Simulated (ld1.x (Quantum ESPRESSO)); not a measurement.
Cr: RRKJ pseudisation with PBE, scalar-relativistic reference atom.

ld1.x (Quantum ESPRESSO) 7.5 was run on this input:

```
&input
   title='Cr', zed=24., rel=1, dft='PBE', iswitch=3,
   config='[Ar] 3d4 4s2 4p0',
   nld=3, rlderiv=4.00, eminld=-2.0, emaxld=5.0, deld=0.02
 /
 &inputp
   pseudotype=2, tm=.false., lloc=2,
   nlcc=.false.,
   file_pseudopw='Cr.UPF', file_wfcaegen='ae.wfc', file_wfcncgen='nc.wfc', file_beta='beta', file_chi='chi'
 /
3
4S  1  0   2.00   0.00  2.60  2.60  0.0
4P  2  1   0.00   0.00  3.70  3.70  0.0
3D  3  2   4.00   0.00  1.15  1.15  0.0
 &test
   configts(1)='3d4 4s2 4p0'
 /
```

Command:

```bash
ld1.x < Cr.in > Cr.out
```

The program printed (shortened: banner, matrices, multipoles, cross overlaps and the repeated all-electron block are left out):

```
[... start of the log left out ...]
     final scf error:  3.8E-15 reached in  26 iterations

     Etot =   -2101.065740 Ry,   -1050.532870 Ha,  -28586.455691 eV

     Ekin =    2122.363749 Ry,    1061.181874 Ha,   28876.229860 eV
     Encl =   -5007.653813 Ry,   -2503.826906 Ha,  -68132.601045 eV
     Eh   =     881.116517 Ry,     440.558259 Ha,   11988.200940 eV
     Exc  =     -96.892193 Ry,     -48.446097 Ha,   -1318.285446 eV

     normalization and overlap integrals

     s(1S/1S) =  1.000000  <r> =   0.0636  <r2> =    0.0054  r(max) =   0.0417
     s(2S/2S) =  1.000000  <r> =   0.2931  <r2> =    0.1015  r(max) =   0.2428
     s(2P/2P) =  1.000000  <r> =   0.2599  <r2> =    0.0831  r(max) =   0.1988
     s(3S/3S) =  1.000000  <r> =   0.8971  <r2> =    0.9288  r(max) =   0.7764
     s(3P/3P) =  1.000000  <r> =   0.9567  <r2> =    1.0796  r(max) =   0.7961
     s(3D/3D) =  1.000000  <r> =   1.3232  <r2> =    2.3754  r(max) =   0.8162
     s(4S/4S) =  1.000000  <r> =   3.2130  <r2> =   11.9797  r(max) =   2.6431
     s(4P/4P) =  1.000000  <r> =   4.6176  <r2> =   25.4688  r(max) =   3.5235

     ------------------------ End of All-electron run ------------------------

     --------------------- Generating NC pseudopotential ---------------------

      Generating local pot.: lloc=2, matching radius rcloc =   1.1500

      Wfc   4S  rcut= 2.578  Estimated cut-off energy=       18.52 Ry
     l=   0 Node at 0.65177633
      This function has    1 nodes for 0 < r <    2.578

 %%%%%%%%%%%%%%%%%%%%%%%%%%%%%%%%%%%%%%%%%%%%%%%%%%%%%%%%%%%%%%%%%%%%%%%%%%%%%%
     Error in routine compute_phi (1):
     phi has nodes before r_c
 %%%%%%%%%%%%%%%%%%%%%%%%%%%%%%%%%%%%%%%%%%%%%%%%%%%%%%%%%%%%%%%%%%%%%%%%%%%%%%

     stopping ...
```

The run stopped because the RRKJ expansion in Bessel functions gave a pseudo-wave with a node inside its radius.

The run took about 0.69 s on one core of a shared server CPU.
